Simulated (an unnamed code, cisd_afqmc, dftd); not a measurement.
System: C₂H₆O₂, charge 0, singlet. C2H6O2 (SMILES OCCO).
B3LYP-D3(BJ)/def2-TZVP minimum from the unnamed code:
```xyz
10

O      1.3802    -0.5074    -0.0051
C      0.6175     0.6806    -0.2313
C     -0.8125     0.2435    -0.4600
O     -1.3443    -0.4232     0.6721
H      2.2377    -0.2714     0.3603
H      0.6634     1.3415     0.6409
H      0.9881     1.2237    -1.1092
H     -1.4409     1.1169    -0.6409
H     -0.8541    -0.3988    -1.3492
H     -0.7106    -1.1116     0.9094
```

Quantity: atomisation energy (electronic, to ground-state atoms), in kJ/mol. Radicals and triplets start from unrestricted determinants; spin-orbit coupling is neglected. Correlated methods leave the cores frozen. Rows without X2C or -DK are non-relativistic. The Monte Carlo rows (phaseless AFQMC, CISD trial, step 0.005/hartree) carry one-sigma bars that omit the constraint's bias. Outlying blocks are dropped, and bars are widened where a walk drifts. Over all cases where full CI ran beside it in this data, AFQMC minus full CI had a median of +0.1 mEh and passed +0.4 mEh in a tenth of the cases. CBS(X,Y): correlation extrapolated as X^-3, Hartree-Fock from the larger set. A bracket is a step between two methods taken in the basis named. The functionals are non-relativistic, so their misses hold any scalar relativity. '+ core + X2C': CCSD(T) terms for core correlation (cc-pwCVTZ) and scalar relativity (cc-pVTZ-DK). For partners of very few electrons the exact lower level stands in for a higher one.

```tsv
level	program	atomisation energy (kJ/mol)	difference against the last row
PBE0-D4/def2-TZVPD	unnamed code + dftd4	3794.7	-18.9
CCSD/cc-pVQZ	unnamed code	3702.7	-110.9
CCSD(T)/cc-pVTZ	unnamed code	3703.1	-110.5
CCSD(T)/CBS(cc-pVTZ,cc-pVQZ)	unnamed code	3802.1	-11.5
CCSDT(Q)/cc-pVDZ	unnamed code	3498.9	-314.7
AFQMC/CISD/cc-pVTZ	cisd_afqmc	3704.1 ± 1.1	-109.5
CCSD(T)/CBS(cc-pVTZ,cc-pVQZ) + [AFQMC/CISD - CCSD(T)]/cc-pVTZ + core + X2C	unnamed code + cisd_afqmc	3811.4 ± 1.1	-2.2
CCSD(T)/CBS(cc-pVTZ,cc-pVQZ) + [CCSDT(Q) - CCSD(T)]/cc-pVDZ + core + X2C	unnamed code	3813.6	0.0
```
